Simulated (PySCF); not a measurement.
A PySCF script (with the pyscf-properties extension) for the NMR shieldings of SMILES C([C@@H]1[C@H](CC)C1)C#[N+][BH2-]F, C₇H₁₃BFN, on a GFN2-xTB geometry:

```python
import basis_set_exchange as bse
import numpy as np
from pyscf import gto, dft
from pyscf.prop import nmr

atoms = """
C    -2.234400    1.643644    0.244890
C    -1.008491    0.735130    0.229274
C    -1.036514   -0.178929   -0.974037
C    -1.674913   -1.534086   -0.900469
C    -0.186106   -1.417069   -1.062756
C     0.734776   -1.816366    0.083207
C     1.786152   -0.853020    0.202129
N     2.615047   -0.060822    0.245290
B     3.345846    1.278758    0.336878
F     2.303697    2.199771    0.481227
H    -2.206762    2.298919    1.111304
H    -2.261300    2.261139   -0.649492
H    -3.147733    1.052975    0.282585
H    -0.105185    1.348623    0.202813
H    -0.991199    0.150595    1.151174
H    -1.163021    0.363285   -1.904052
H    -2.256146   -1.893605   -1.735676
H    -2.050035   -1.861074    0.058092
H     0.228752   -1.653547   -2.035031
H     0.188142   -1.853304    1.029249
H     1.169607   -2.802972   -0.102033
H     3.914068    1.402175   -0.702514
H     4.030965    1.216765    1.308260
"""
names = dict.fromkeys(["C", "N", "B", "F", "H"], "pcSseg-1")
basis = {el: gto.basis.parse(bse.get_basis(n, elements=[el], fmt="nwchem")) for el, n in names.items()}
mol = gto.M(atom=atoms, basis=basis, charge=0, verbose=0)
mf = dft.RKS(mol, xc="PBE0")
mf.grids.level = 2
mf.grids.alignment = dft.numint.BLKSIZE   # the property module wants whole blocks of grid points
mf.conv_tol = 1e-9
mf.kernel()

calc = nmr.RKS(mf)   # GIAO
C = mf.mo_coeff
Co = C[:, mf.mo_occ > 0]
resp = mf.gen_response(singlet=True, hermi=2)
def vind(x):   # induced exchange potential for any number of trial vectors
    d = np.einsum("pi,xij,qj->xpq", C, 2 * x.reshape(-1, C.shape[1], Co.shape[1]), Co, optimize=True)
    return np.einsum("xpq,pi,qj->xij", resp(d - d.transpose(0, 2, 1)), C, Co, optimize=True).ravel()
mo1, _ = nmr.rhf.solve_mo1(calc, with_cphf=vind)
sigma = calc.kernel(mo1)
for i, s in enumerate(sigma):   # ppm
    w = np.linalg.eigvalsh((s + s.T) / 2)
    print("%2d %-2s iso %8.1f  s11 %8.1f  s22 %8.1f  s33 %8.1f" % (i, mol.atom_pure_symbol(i), w.mean(), *w))
```

Q: Give the expected output.

A: 
```
 0 C  iso    170.7  s11    160.1  s22    164.2  s33    187.8
 1 C  iso    161.2  s11    149.7  s22    160.6  s33    173.2
 2 C  iso    165.6  s11    131.4  s22    159.3  s33    206.0
 3 C  iso    170.4  s11    142.7  s22    162.9  s33    205.7
 4 C  iso    172.5  s11    146.9  s22    159.6  s33    211.0
 5 C  iso    167.3  s11    151.9  s22    167.7  s33    182.2
 6 C  iso     55.8  s11    -37.5  s22    -28.0  s33    232.8
 7 N  iso     30.8  s11   -123.3  s22   -103.1  s33    318.8
 8 B  iso    111.2  s11     99.7  s22    105.0  s33    129.0
 9 F  iso    425.0  s11    354.4  s22    360.8  s33    559.7
10 H  iso     30.3  s11     25.3  s22     27.5  s33     38.1
11 H  iso     30.5  s11     26.3  s22     28.4  s33     36.9
12 H  iso     30.6  s11     25.6  s22     29.5  s33     36.6
13 H  iso     28.8  s11     21.3  s22     28.5  s33     36.6
14 H  iso     31.4  s11     26.2  s22     32.3  s33     35.7
15 H  iso     30.8  s11     24.6  s22     28.3  s33     39.4
16 H  iso     30.7  s11     25.2  s22     26.0  s33     40.9
17 H  iso     31.8  s11     26.7  s22     29.6  s33     39.1
18 H  iso     30.5  s11     23.4  s22     28.0  s33     40.2
19 H  iso     29.6  s11     25.4  s22     28.5  s33     34.9
20 H  iso     28.6  s11     23.0  s22     26.9  s33     35.8
21 H  iso     28.3  s11     25.2  s22     28.2  s33     31.6
22 H  iso     28.4  s11     25.1  s22     28.2  s33     32.0
```

These numbers come from an equivalent density-fitted implementation of the same equations, which agrees with the script to about 0.01 ppm for H and up to a few tenths of a ppm for heavy atoms, so last digits may differ.

Size and cost of the density-fitted run: 235 basis functions, 98 s wall time on 1 thread of an Intel Xeon, shared host; peak memory 1.1 GiB.
